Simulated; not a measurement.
Au4+, 75 electrons, occupied as [Kr] 4d10 4f14 5s2 5p5 5d7 6s1 (not the ground configuration). Method: scalar-relativistic Kohn-Sham, SCAN, spin-polarised, spherical densities, finite nucleus; open shells are filled with parallel spins first (spin-orbit coupling, left out, can overturn this in heavy ions); meta-GGA in the generalised Kohn-Sham scheme; Fermi nuclear charge, rms radius 5.4371 fm; computed with a radial shooting solver on a logarithmic mesh with Libxc functionals.

Radial electron density D(r) = 4 pi r^2 rho(r):

```
   r/bohr * D(r) (the largest magnitude, 148, reaches the edge; | marks zero)
 0.002738 |              *
 0.003681 |                    *
 0.004949 |                           *
 0.006653 |                                  *
 0.008874 |                                      *
  0.01193 |                                        *
  0.01604 |                                     *
  0.02139 |                                   *
  0.02876 |                                      *
  0.03867 |                                                *
  0.05158 |                                                      *
  0.06935 |                                                *
  0.09324 |                                          *
   0.1254 |                                                *
   0.1672 |                                               *
   0.2248 |                               *
   0.3022 |                            *
   0.4031 |                                *
   0.5419 |                   *
   0.7286 |         *
   0.9718 |      *
    1.307 |   *
    1.757 | *
    2.362 *
     3.15 *
    4.235 *
    5.694 *
```

D(r) has 4 maxima, at r = 0.0112, 0.0520, 0.145, 0.375 bohr, and minima at 0.0217, 0.0932, 0.266 bohr, inside which lie 1.88, 11.03, 29.99 electrons.

The calculation behind this took 0.36 s (wall time) on one thread (processor not recorded).
